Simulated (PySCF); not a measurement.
A geometry optimisation on ZrCp2Cl2 (`[Cl][Zr+2]12345678([Cl])(<-[cH]9[cH]->1[cH]->2[cH-]->3[cH]->49)<-[cH]1[cH]->5[cH]->6[cH-]->7[cH]->81`).

Computed with PBE0-D3(BJ)/def2-SVP geometry optimisation, gas phase, def2 core potentials past Kr (PySCF 2.14.0). Start geometry: GFN2-xTB. A driver script takes a list of jobs; this job's settings line and coordinates (Å) are shown.

Input:
```
{"job": {"xc": "PBE0", "basis": "def2-SVP", "d3": "d3bj", "grid": 1, "maxiter": 30, "shake": 0.03, "kind": "geom"}, "charge": 0, "multiplicity": 1}
Zr     0.754700    -0.077690     0.013200
C     -1.334960     0.173840     1.442030
C     -0.464430     1.175390     1.840570
C      0.819620     0.535170     2.420970
C      0.500390    -0.882390     2.309370
C     -0.753070    -1.064430     1.705290
H     -2.306080     0.356470     1.120620
H     -0.540540     2.267530     1.869270
H      1.547360     1.030180     2.984970
H      1.139650    -1.637400     2.790420
H     -1.260400    -2.047620     1.631890
C     -1.154650    -0.615710    -1.508600
C     -0.074430    -1.133080    -2.105150
C      0.798200    -0.082030    -2.443120
C      0.164950     1.085480    -2.162470
C     -1.066670     0.836970    -1.553290
H     -2.053710    -1.146950    -1.268390
H      0.171090    -2.196210    -2.249400
H      1.789920    -0.203450    -2.976420
H      0.442380     2.133310    -2.413040
H     -1.905050     1.503410    -1.381770
Cl     2.318330     1.629910    -0.013930
Cl     2.324660    -1.651030    -0.074760
```

Output:
```
step   0  E = -1353.40167744  max force = 0.116942
step   1  E = -1353.44942341  max force = 0.030250
step   2  E = -1353.45569406  max force = 0.015024
step   3  E = -1353.45958916  max force = 0.007494
step   4  E = -1353.46021281  max force = 0.004707
step   5  E = -1353.46044994  max force = 0.004893
step   6  E = -1353.46058110  max force = 0.004378
step   7  E = -1353.46074006  max force = 0.002895
step   8  E = -1353.46082924  max force = 0.001458
step   9  E = -1353.46086947  max force = 0.000488
step  10  E = -1353.46087904  max force = 0.000572
step  11  E = -1353.46087721  max force = 0.000455
step  12  E = -1353.46087287  max force = 0.000163
step  13  E = -1353.46087523  max force = 0.000176
optimisation converged
```

Energies in Eh; «max force» is the largest Cartesian gradient component in Eh/bohr.

Question: Give the first gradient maximum in eV/Å.

Answer: With 1 Eh/bohr = 51.422 eV/Å, 6.013 eV/Å.

Question: How much energy does the optimisation release, in kJ/mol?

Answer: E(step 0) − E(last step) = 0.059198 Eh, which is 155.4 kJ/mol.

Main results: final energy -1353.46088 Eh after 13 steps; dipole 4.55 D.

Question: Estimate the wall time. Hardware: one thread, Intel Xeon Platinum 8488C (x86_64), shared host with 192 logical CPUs at a one-minute load of 78. And the peak memory of the process?

Answer: About 15 min, with 1.8 GiB resident at the peak, the Python interpreter and its libraries included.
Labels such as C1 count atoms from 1, the log's own numbers from 0.
